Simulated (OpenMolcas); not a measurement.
**Pa4+: moving or changing the point charges**

Pa4+ among 6 point charges of -1 e arranged as a trigonal prism (D3h), 2.61 Å from the ion, with a polar angle of 49.6° against the regular 49.1°.
```
   1.9873    0.0000    1.6919  -1.00
  -0.9937    1.7211    1.6919  -1.00
  -0.9937   -1.7211    1.6919  -1.00
   1.9873    0.0000   -1.6919  -1.00
  -0.9937    1.7211   -1.6919  -1.00
  -0.9937   -1.7211   -1.6919  -1.00
```

```yaml
Program: OpenMolcas 26.06
Method: CASSCF
Basis: ANO-RCC-VDZP [8s7p5d3f1g]
Scalar_Hamiltonian: DKH2, point nucleus
Active_space: 1 electron in 7 orbitals (5f)
State_averaging: 2S+1 = 2 odd, 7 roots
Spin-orbit_coupling: RASSI with atomic mean-field integrals over the reference wave functions
```

Runs around this geometry, states (labels of D3, the rotations of D3h). Energies in cm-1 above the lowest state or level, χT in cm3 K/mol.

```csv
R (Å),q (e),Ground state,First state of that spin,First gap with spin-orbit (degeneracies),Width of lowest J,χT at 300 K
2.61,-0.5,2A2,2A1 19.1,"510.1 (2, 2)",524,0.733
2.61,-1,2A1,2A2 2.8,"1052 (2, 2)",1066,0.652
2.83,-1,2A2,2A1 1.1,"792.8 (2, 2)",819,0.685
3.13,-1,2A2,2A1 2.2,"553.1 (2, 2)",604,0.726
```

Taking the width of the lowest J multiplet as R^-n, n = -ln(604 / 1066) / ln(3.13 / 2.61) = 3.1 between the shortest and longest distance.

Scaling the charges by -0.5 / -1 = 0.50 scales the width of the lowest J multiplet by 524 / 1066 = 0.49; with fixed orbitals a first-order splitting would follow the charge.

The ground state changes within this set.

This is an electrostatic model: the charges have no orbitals. No measured value stands beside these numbers.

Run times: 4 timed runs behind this took 3.1 to 7.8 s of wall time each, on one thread (processor not recorded).
